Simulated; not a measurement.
Reactions of `[OH][Ti]([F])([F])[F]`.

Computed with an electronic-structure code on PBE0-D4/def2-TZVP structures; ΔE is electronic, products minus reactants. CCSD(T)/CBS is the MP2 limit (def2-TZVPP, def2-QZVPP) plus CCSD(T) − MP2 in def2-TZVPP, frozen cores. This one scheme is used for every species. Functionals use def2-TZVPP. def2 core potentials past Kr. For Br, I, Se, Ti outer-core shells are correlated without core-valence functions, which leaves a few kJ/mol of doubt a bond. Scalar relativity is left out up to krypton. Each species was taken in one conformer, which may not be the lowest.

```
                                                                                       reaction  B2PLYP (kcal/mol)  ωB97M-V (kcal/mol)  MP2/CBS(def2) (kcal/mol)  r2SCAN-D4 (kcal/mol)  CCSD(T)/CBS(def2) (kcal/mol)
                           `[OH][Ti]([F])([F])[F]` + `C[SeH]` → `C[Se][Ti]([OH])([F])[F]` + H–F               16.4                18.3                      10.3                  16.9                          13.0
                                    `[OH][Ti]([F])([F])[F]` + HI → `[F][Ti]([F])([F])[I]` + H₂O               -2.5                -0.2                      -5.6                  -2.8                          -2.8
              `[OH][Ti]([F])([F])[F]` + `O=C/C=C\O` → `[OH][Ti-]1([F])([F])[O]C=CC=[O+]1` + H–F                3.1                 2.2                      -1.2                   2.3                          -2.8
                                  `[OH][Ti]([F])([F])[F]` + H₂S → `[F][Ti]([F])([F])[SH]` + H₂O                9.6                10.4                       7.7                   8.7                           8.7
                                 `[OH][Ti]([F])([F])[F]` + HBr → `[OH][Ti]([F])([F])[Br]` + H–F                4.5                 5.9                      -0.2                   5.0                           2.2
                                `[OH][Ti]([F])([F])[F]` + H₂Se → `[F][Ti]([F])([F])[SeH]` + H₂O                7.7                 9.2                       5.1                   7.2                           6.6
                                 `[OH][Ti]([F])([F])[F]` + H₂S → `[OH][Ti]([F])([F])[SH]` + H–F               18.6                19.6                      14.2                  18.9                          16.0
                                  `[OH][Ti]([F])([F])[F]` + HBr → `[F][Ti]([F])([F])[Br]` + H₂O               -4.5                -3.2                      -6.7                  -5.2                          -5.1
`[OH][Ti]([F])([F])[F]` + `CO[Si](Cl)(Cl)[SeH]` → `[OH][Ti]([F])([F])[SeH]` + `CO[Si](F)(Cl)Cl`               -6.3                -3.4                      -5.7                  -4.3                          -5.7
                                 `[OH][Ti]([F])([F])[F]` + H₂O → `[OH][Ti]([OH])([F])[F]` + H–F               11.1                11.3                       8.9                  12.0                           9.5
```

Largest T1 diagnostic: 0.025, for `[F][Ti]([F])([F])[SH]`.

Wall-clock times of runs on species here (2 to 13 atoms): PBE0-D4/def2-TZVPP single point (21 runs), 0.15 to 17 s each on 2 to 4 threads, plus one NVIDIA H100 GPU for 3 of the runs; B97M-V/def2-TZVPP single point (17 runs), 0.45 to 22 s each on 2 to 4 threads, plus one NVIDIA H100 GPU for one of the runs; CCSD(T)/def2-QZVPP single point (7 runs), 0.75 to 15 s each on 2 threads, plus one NVIDIA H100 GPU for one of the runs; MP2/def2-QZVPP single point (14 runs), 3.7 to 51 s each on 2 to 4 threads, plus one NVIDIA H100 GPU for 4 of the runs; CCSD(T)/def2-TZVPP single point (21 runs), 0.25 s to 4.4 min each on 2 to 4 threads, plus one NVIDIA H100 GPU for 6 of the runs; PBE0-D4/def2-TZVP vibrational analysis (17 runs), 0.8 s to 2.5 min each on 2 to 4 threads, plus one NVIDIA H100 GPU for 2 of the runs. They ran on various AMD EPYC, Arm Neoverse and Intel Xeon processors (where recorded). Some hosts and some GPUs were shared, and the program was a development build.
